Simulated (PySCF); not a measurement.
CH8AlN, neutral, multiplicity 1. Atoms are numbered in the order given.

```xyz
11

Al    -0.7186     0.1103     0.0000
H     -1.5018    -0.1976     1.3681
H     -1.5018    -0.1976    -1.3681
C      0.6005     1.5979     0.0000
H      0.0899     2.5788     0.0000
H      1.2565     1.5952    -0.8909
H      1.2565     1.5952     0.8909
N      0.5461    -1.5483     0.0000
H      1.1538    -1.5677    -0.8246
H      0.0103    -2.4214     0.0000
H      1.1538    -1.5677     0.8246
```
Charge 0, spin multiplicity 1.

Coordinates come from a TPSSh-D3(BJ)/def2-SVP optimisation.

The numbers are results of IEF-PCM-ωB97X/def2-SVP (PySCF 2.14.0), not measurements.

The values are the electrostatic part of the solvation free energy, E(continuum) − E(gas) at the gas-phase geometry, in a cavity of scaled van der Waals radii (PySCF's table); cavitation and dispersion terms are not included. A continuum can't describe solvent molecules that bind to the metal. In vacuum the orbital gap is 11.87 eV. The dipole moment in vacuum is 5.50 D.

Problem. Estimate the values in water (ε = 78.36), dimethylsulfoxide (ε = 46.83), toluene (ε = 2.37). (An estimate is asked for; the answer gives what the named calculation found.)

Solution. 
```csv
solvent,ε,ΔG(elec) (kcal/mol),dipole (D),gap (eV)
water,78.36,-13.6,6.58,12.75
dimethylsulfoxide,46.83,-13.4,6.57,12.75
toluene,2.37,-6.7,6.02,12.44
```
